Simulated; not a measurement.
Reaction (redistribution): `CB(C)[SiH2]N` + `BC[SiH2]F` → `BCB(C)C` + `N[SiH2][SiH2]F`

Calculated with an electronic-structure code (gas phase, PBE0-D4/def2-TZVP geometries, no zero-point term in ΔE). CCSD(T)/CBS adds triple-zeta CCSD(T) − MP2 to the extrapolated MP2 energy (def2 sets, frozen cores). DFT in def2-TZVPP. Each species was taken in one conformer, which may not be the lowest.

| level | ΔE (kJ/mol) | difference from CCSD(T)/CBS |
| --- | --- | --- |
| PBE-D4 | -22.1 | -5.7 |
| PBE0-D4 | -20.6 | -4.2 |
| ωB97M-V | -15.6 | 0.8 |
| PBE | -21.6 | -5.2 |
| r2SCAN | -18.4 | -2.0 |
| PBE0 | -20.1 | -3.7 |
| HF/def2-TZVPP | -14.9 | 1.5 |
| MP2/def2-TZVPP | -15.1 | 1.3 |
| CCSD/def2-TZVPP | -15.6 | 0.8 |
| HF/def2-QZVPP | -15.0 | 1.4 |
| CCSD(T)/CBS | -16.4 | 0 |

Largest T1 diagnostic among the species: 0.011.

CCSD(T)/CBS has its own doubt, a few kJ/mol and more with outer-core shells, so smaller differences from it don't rank the levels.

Wall times of runs on species here: CCSD(T)/def2-TZVPP single point (4 runs), 85 s to 15 min each. They ran on 2 to 4 threads of Arm Neoverse V1 or Arm Neoverse V2 (where recorded). Some shared hosts; development build.
